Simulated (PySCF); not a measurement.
These are PBE-D3(BJ)/def2-TZVP // r2SCAN-D4/def2-SVP (PySCF) values and carry that method's errors. Isolated molecules, 0 K electronic values unless said otherwise. One relaxed conformer stands for a flexible species; it need not be the lowest. 

Reference species (SMILES): `C[CH2][Sn]([NH2])([NH2])[CH2]C` (neutral, multiplicity 1).

| Item | Value |
|---|---|
| HOMO | -5.43 eV |
| LUMO | -0.81 eV |

Changed species: `C[CH2][Sn]([NH2])([NH2])[NH2]` (1 of 4 NH2 replaced by C2H5; the reference has 2 of 4 NH2 replaced by C2H5).

Give the shifts of the HOMO and LUMO.

the HOMO falls by 0.13 eV, to -5.56 eV; the LUMO drops by 0.25 eV, to -1.06 eV.
